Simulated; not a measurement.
Kinetic energies: the exact non-interacting value of the Kohn-Sham orbitals and orbital-free approximations, as 100 (|E| - |E exact|)/|E exact|, negative where the magnitude is too small. Species: Am [Rn] 5f7 7s2; Cl2+ [Ne] 3s2 3p3; As [Ar] 3d10 4s2 4p3; H 1s1; Hg2+ [Xe] 4f14 5d10. Calculated with a radial shooting solver on a logarithmic mesh with Libxc functionals: non-relativistic Kohn-Sham, exchange-only LDA, spin-polarised, spherical densities, point nucleus. Every spin shell is full or empty, so the densities are truly spherical. Functionals are evaluated on that one density, not self-consistently.

functional            Am     Cl2+       As         H     Hg2+
exact (hartree)  27679.9  456.103  2229.65  0.457079  18395.1
Thomas-Fermi       -4.35    -7.19    -6.10     -9.18    -4.62
von Weizsacker    -66.61   -40.23   -52.30     0.00   -64.62
APBEK              +0.06    +0.28    +0.05     +1.38    +0.04
revAPBEK           +0.18    +0.63    +0.28     +2.27    +0.17
Thakkar            -0.81    -0.08    -0.52     +1.74    -0.79
PG1               +11.61   +24.24   +17.77    +53.99   +12.39
DePristo-Kress     -0.19    +0.06    -0.13     +1.91    -0.21
Ernzerhof          -0.45    +0.06    -0.44     +5.58    -0.48

Cost: 5 timed runs behind this took 0.09 to 0.49 s of wall time each (median 0.26 s), on one thread (processor not recorded).
